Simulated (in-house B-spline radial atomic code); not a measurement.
Ionisation energies along the 44-electron series, configuration 1s2 2s2 2p6 3s2 3p6 3d10 4s2 4p6 4d3/2(4) 4d5/2(4), as differences of self-consistent energies. Dirac energy differences include first-order Breit, QED and recoil terms. NIST's values go from ground level to ground level; the uncertainty of those that are theory runs from under 0.1 % in few-electron ions to several per cent in heavy many-electron ones. Computed with an all-electron radial atomic-structure program (B-spline basis): Dirac-Hartree-Fock, jj configuration that fills j = l - 1/2 first, finite nuclei.

A number in brackets counts the electrons of a j subshell.

```csv
ion,configuration after,ionisation energy (eV),IE/(q+1)² (eV),-ε less Coulomb ΔSCF (eV),Breit and QED recoil part (eV),tabulated value (eV),tabulated kind,computed minus tabulated (eV)
Np49+,[Kr] 4d3/2(4) 4d5/2(3),2819.5,1.1278,1.4749,-1.7016,2817,tabulated theory,3
Pu50+,[Kr] 4d3/2(4) 4d5/2(3),2920.6,1.1229,1.4764,-1.7983,2918,tabulated theory,3
Am51+,[Kr] 4d3/2(4) 4d5/2(3),3023.5,1.1181,1.4778,-1.8985,3021,tabulated theory,2
Cm52+,[Kr] 4d3/2(4) 4d5/2(3),3128.0,1.1136,1.4792,-2.0021,3125,tabulated theory,3
Bk53+,[Kr] 4d3/2(4) 4d5/2(3),3234.3,1.1092,1.4806,-2.1093,3232,tabulated theory,2
Cf54+,[Kr] 4d3/2(4) 4d5/2(3),3342.4,1.1049,1.4818,-2.2201,3340,tabulated theory,2
Es55+,[Kr] 4d3/2(4) 4d5/2(3),3452.1,1.1008,1.4831,-2.3346,3449,tabulated theory,3
Fm56+,[Kr] 4d3/2(4) 4d5/2(3),3563.7,1.0969,1.4843,-2.4529,3561,tabulated theory,3
Md57+,[Kr] 4d3/2(4) 4d5/2(3),3676.9,1.093,1.4854,-2.5749,3675,tabulated theory,2
No58+,[Kr] 4d3/2(4) 4d5/2(3),3791.9,1.0893,1.4865,-2.7008,3790,tabulated theory,2
Lr59+,[Kr] 4d3/2(4) 4d5/2(3),3908.7,1.0857,1.4875,-2.8306,3906,tabulated theory,3
Rf60+,[Kr] 4d3/2(4) 4d5/2(3),4027.2,1.0823,1.4885,-2.9644,4025,tabulated theory,2
Db61+,[Kr] 4d3/2(4) 4d5/2(3),4147.4,1.0789,1.4894,-3.1022,4145,tabulated theory,2
Sg62+,[Kr] 4d3/2(4) 4d5/2(3),4269.4,1.0757,1.4903,-3.2441,4267,tabulated theory,2
Bh63+,[Kr] 4d3/2(4) 4d5/2(3),4393.1,1.0725,1.4911,-3.3902,4390,tabulated theory,3
```

Timing: 30 timed runs behind this needed 0.35 to 0.62 s of wall time each (median 0.55 s), on one thread (processor not recorded).
